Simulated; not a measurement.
Tb15+, 50 electrons, occupied as [Kr] 4d10 4f4.

Calculated with a radial shooting solver on a logarithmic mesh with Libxc functionals: Dirac Kohn-Sham, BLYP, spin-unpolarised, spherical densities, finite nucleus; open shells fill j = l - 1/2 first; Fermi nuclear charge, rms radius 5.06 fm.

Energy parts (eV):
total: -316927.98
kinetic: 346721.43
electron-nucleus: -763736.22
Hartree: 106797.64
exchange-correlation: -6710.83

Orbitals (lengths in bohr, moments of r in powers of bohr; <r^-3> diverges for s and p1/2; r(max) is where P^2 peaks; r(90%) holds 90 % of the orbital's charge):
| orbital | occ. | eigenvalue (eV) | <r^2> | <r^-3> | r(90%) | r(max) |
|---|---|---|---|---|---|---|
| 1s1/2 | 2 | -52126.06 | 0.0006316 | - | 0.0389 | 0.01364 |
| 2s1/2 | 2 | -8905.742 | 0.009829 | - | 0.142 | 0.07767 |
| 2p1/2 | 2 | -8480.380 | 0.007123 | - | 0.125 | 0.05858 |
| 2p3/2 | 4 | -7733.484 | 0.008354 | 10450 | 0.134 | 0.06450 |
| 3s1/2 | 2 | -2226.640 | 0.06531 | - | 0.351 | 0.2200 |
| 3p1/2 | 2 | -2041.514 | 0.06072 | - | 0.343 | 0.2073 |
| 3p3/2 | 4 | -1887.186 | 0.06769 | 2233 | 0.362 | 0.2197 |
| 3d3/2 | 4 | -1567.799 | 0.05384 | 376.4 | 0.334 | 0.1743 |
| 3d5/2 | 6 | -1534.138 | 0.05578 | 333.2 | 0.339 | 0.1778 |
| 4s1/2 | 2 | -687.9829 | 0.3195 | - | 0.762 | 0.5015 |
| 4p1/2 | 2 | -614.6375 | 0.3319 | - | 0.783 | 0.5043 |
| 4p3/2 | 4 | -578.4150 | 0.3653 | 527.6 | 0.821 | 0.5296 |
| 4d3/2 | 4 | -456.5895 | 0.3969 | 78.60 | 0.872 | 0.5316 |
| 4d5/2 | 6 | -449.7087 | 0.4082 | 68.91 | 0.884 | 0.5394 |
| 4f5/2 | 4 | -301.2487 | 0.4731 | 13.00 | 0.992 | 0.5054 |
| 4f7/2 | 0 | -299.9823 | 0.4785 | 12.65 | 0.997 | 0.5087 |

The highest occupied level is 4f5/2 at -301.25 eV. The density falls to 0.001 e/bohr^3 at r = 1.78 bohr. Summed over all electrons, <r^2> = 9.835 bohr^2, which gives a Langevin (diamagnetic) susceptibility term of -7.79 x 10^-6 cm^3/mol.

The calculation behind this needed 0.12 s on one thread (processor not recorded).
